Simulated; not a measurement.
Reactions of AlFH$_{3}$Sb (`[F][SbH][AlH2]`).

Isolated molecules relaxed with PBE0-D4/def2-TZVP; ΔE leaves out vibrations. CCSD(T)/CBS adds triple-zeta CCSD(T) − MP2 to the extrapolated MP2 energy (def2 sets, frozen cores). Double bonds are as drawn, so ΔE can hold a change between cis and trans. DFT in def2-TZVPP. def2 core potentials past Kr. For Ge, Sb outer-core shells are correlated without core-valence functions, which leaves a few kJ/mol of doubt a bond. Scalar relativity is left out up to krypton. One conformer a species, not always the lowest. Close contacts that the SMILES don't draw, and that count in the energies: Cl···Al 2.46 Å in `[AlH2][C]1(Cl)C[SiH2]1`.

| reaction | HF/CBS(def2) (kJ/mol) | B2PLYP (kJ/mol) |
| --- | --- | --- |
| `[F][SbH][AlH2]` + `OC1([SiH3])CC1` → `[F][SbH][SiH3]` + `O[C]1([AlH2])CC1` | 28 | 21 |
| `[F][SbH][AlH2]` + `S[CH](S)[GeH3]` → `[AlH2][CH](S)[GeH3]` + `[F][SbH][SH]` | -81 | -82 |
| `[F][SbH][AlH2]` + `[SiH3]C1(Cl)C[SiH2]1` → `[AlH2][C]1(Cl)C[SiH2]1` + `[F][SbH][SiH3]` | 18 | 7 |
| `[F][SbH][AlH2]` + `F/C=C/Cl` → `[AlH2]/[CH]=C/Cl` + `[F][SbH][F]` | -124 | -126 |
| `[F][SbH][AlH2]` + `C=C(N)OC` → `C[O][SbH][F]` + `C=[C](N)[AlH2]` | -16 | -28 |
| `[F][SbH][AlH2]` + `F[Si]1(S)C[SiH2]1` → `[F][SbH][SH]` + `F[Si]1([AlH2])C[SiH2]1` | 23 | -9 |

**Question.** Give the CCSD(T)/CBS values in the same order. (Best estimate.)

**Answer.** Computed: 22, -81, 9, -127, -29, -11 kJ/mol.

Largest T1 diagnostic: 0.015, for `F[Si]1([AlH2])C[SiH2]1`.

Wall-clock times of runs on species here (4 to 13 atoms): PBE0-D4/def2-TZVPP single point (17 runs), 1.2 to 4.9 s each; PBE0-D4/def2-TZVP relaxation (17 runs), 11 to 45 s each; PBE0-D4/def2-TZVP vibrational analysis (10 runs), 24 s to 3.6 min each; CCSD(T)/def2-TZVPP single point (17 runs), 12 s to 4.1 min each. They ran on 2 to 4 threads of various AMD EPYC, Arm Neoverse and Intel Xeon processors (where recorded). Some hosts were shared with other jobs. The program was a development build.
